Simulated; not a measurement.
`C=C[O][AlH][F]` + H₂ → `C=C[O][AlH2]` + H–F at 298.15 K and 1 bar (hydrogenolysis of the Al–F bond).

Computed with an electronic-structure code on PBE0-D4/def2-TZVP structures; ΔE is electronic, products minus reactants. CCSD(T)/CBS is the MP2 limit (def2-TZVPP, def2-QZVPP) plus CCSD(T) − MP2 in def2-TZVPP, frozen cores. This one scheme is used for every species. Each species was taken in one conformer, which may not be the lowest.

```json
{"species": "`C=C[O][AlH][F]`", "CCSD(T)/CBS energy (Eh)": "-495.58897", "H − E (kJ/mol)": "167.6", "S (J/(mol·K))": "344.4"}
{"species": "H₂", "CCSD(T)/CBS energy (Eh)": "-1.17544", "H − E (kJ/mol)": "35.1", "S (J/(mol·K))": "130.4"}
{"species": "`C=C[O][AlH2]`", "CCSD(T)/CBS energy (Eh)": "-396.30521", "H − E (kJ/mol)": "175.8", "S (J/(mol·K))": "316.3"}
{"species": "H–F", "CCSD(T)/CBS energy (Eh)": "-100.39570", "H − E (kJ/mol)": "33.5", "S (J/(mol·K))": "173.6"}
```

H − E and S are ideal-gas, rigid-rotor, harmonic terms from PBE0-D4/def2-TZVP, for one conformer and one mirror image of each species. For small species the MP2-based limit differs from directly extrapolated CCSD(T) by up to some mEh (0.8 for H₂); such offsets cancel only in part. 1 Eh = 2625.50 kJ/mol, R = 8.31446 J/(mol·K).

Question: By hand: ΔE, ΔH, ΔS and ΔG.

Answer: ΔE = (-396.30521) + (-100.39570) − (-495.58897) − (-1.17544) = 0.06350 Eh = 166.7 kJ/mol. Δ(H − E) = 175.8 + 33.5 − 167.6 − 35.1 = 6.6, so ΔH = 173.3 kJ/mol. ΔS = 316.3 + 173.6 − 344.4 − 130.4 = 15.1 J/(mol·K). ΔG = 173.3 − 298.15 × (15.1)/1000 = 168.8 kJ/mol.

Question: By hand: the equilibrium constant, and the temperature at which ΔG would vanish if ΔH and ΔS stayed fixed.

Answer: log₁₀ K = −ΔG/(RT ln 10) = -29.6. ΔG = 0 at ΔH/ΔS = 11477 K, far beyond where these terms or the molecules hold.

ΔH outweighs TΔS. A doubt of 5 kJ/mol in ΔE shifts log₁₀ K by 0.9 here. Other conformers and mirror images would add mixing entropy, several J/(mol·K) or more a flexible species. Modes under 60 cm⁻¹, often nearly free rotors, make the harmonic entropy too high. These are equilibria of isolated gas molecules and say nothing of rates. Largest T1 diagnostic: 0.013 (customary marks: 0.02 for closed shells, 0.045 for open ones).

Wall times of runs on species here (2 to 9 atoms): CCSD(T)/def2-QZVPP single point (2 runs), 0.15 to 0.75 s each; PBE0-D4/def2-TZVPP single point (4 runs), 0.05 to 3.2 s each; PBE0-D4/def2-TZVP relaxation (4 runs), 0.15 to 47 s each; MP2/def2-QZVPP single point (2 runs), 20 to 22 s each; CCSD(T)/def2-TZVPP single point (4 runs), 0.1 s to 2 min each; PBE0-D4/def2-TZVP vibrational analysis (4 runs), 0.15 s to 2.2 min each. They ran on 2 threads of Arm Neoverse V1 or Arm Neoverse V2 (where recorded). Some hosts were shared with other jobs. The program was a development build.
